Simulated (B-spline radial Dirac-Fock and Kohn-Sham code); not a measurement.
The computed values come from a radial atomic solver: Dirac-Fock (average of configuration) total-energy differences with a finite nucleus, the Breit interaction including its frequency dependence, and self-energy and vacuum-polarisation corrections. Free atoms and ions in their tabulated ground configurations, energies from the vacuum level.

Problem. Order these levels by binding energy, lowest first.
A. Sg⁴⁺ 3d5/2
B. Bi³⁺ 3s
C. Cr³⁺ 1s
D. Fm⁷⁺ 3p1/2
E. No⁶⁺ 3s
F. Pm²⁺ 2s

Solution. B (4045.1 eV), A (5343.6 eV), C (6041.5 eV), D (6911.1 eV), F (7451.8 eV), E (7788.6 eV).
